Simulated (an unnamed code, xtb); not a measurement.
# Isomers of C2H3SbSi in order of energy

3 gas-phase structures of C2H3SbSi, found in a search over its isomers (lower ones may exist). Each was relaxed with GFN2-xTB:

A. a singlet given by its coordinates
B. a singlet given by its coordinates
C. `[SiH2]=C=[C]=[SbH]`, a singlet

B (Å):

```xyz
7

C    -0.7396    1.0315    0.2706
C    -1.2250    0.0133   -0.6877
Sb   -1.4946    0.0294   -2.7142
Si   -1.7765   -1.7145   -0.7732
H    -0.9228    2.0432   -0.0987
H    -1.2241    0.9278    1.2446
H     0.3395    0.9308    0.4278
```

Close contacts (Å): C1–C2 1.48, C2–Sb3 2.04, C2–Si4 1.82, Sb3–Si4 2.62, C1–H5 1.09, C1–H6 1.09, C1–H7 1.10.

A (Å):

```xyz
7

C     0.1308    0.5163    0.2363
C    -1.1151    0.9421    0.0231
Sb   -3.7434   -0.9182   -2.6285
Si   -2.2977    0.1214   -1.1578
H     0.5321   -0.3483   -0.2709
H     0.7991    1.0077    0.9263
H    -1.4607    1.8210    0.5638
```

Close contacts (Å): C1–C2 1.33, C2–Si4 1.86, Sb3–Si4 2.31, C1–H5 1.08, C1–H6 1.08, C2–H7 1.09.

**Question.** Estimate their order in r2SCAN-D4/def2-SVP energy at these geometries, lowest first.

**Answer.** Calculated order at r2SCAN-D4/def2-SVP: B (0.0), A (8.3), C (185.5) kJ/mol.

Energies above the lowest of each column, in kJ/mol; the last columns are at B3LYP-D3(BJ)/def2-SVP geometries and were run for some of them only (a dash: not run or not comparable):

| structure | GFN2-xTB | HF/STO-3G | r2SCAN-D4/def2-SVP | B3LYP-D3(BJ)/def2-SVP | CCSD(T)/def2-SVP + ΔMP2/def2-TZVPP |
| --- | --- | --- | --- | --- | --- |
| B | 6.7 | 0.0 | 0.0 | 0.0 | 0.0 |
| A | 0.0 | 143.8 | 8.3 | 12.0 | 10.5 |
| C | 107.7 | 262.2 | 185.5 | – | – |

CCSD(T)/def2-SVP + ΔMP2/def2-TZVPP puts B lowest of those it was run on; GFN2-xTB picks A. Some further structures that were screened fall inside this span and aren't listed. Frequencies (B3LYP-D3(BJ)/def2-SVP) were run for A, B alone. Atoms past krypton carry core potentials in the def2 sets, without spin–orbit terms. ΔMP2 is the change of the MP2 energy from the smaller to the larger basis.

Programs: unnamed code, xtb 6.7.1.

Wall times with 7 atoms in the input: unnamed code (14 runs), 0.95 s to 2.6 min each. They ran on one thread of Intel Xeon Platinum 8259CL (Skylake/Cascade Lake). Each time covers all that its run computed. The hosts were shared with other jobs. The unnamed code was a development build.
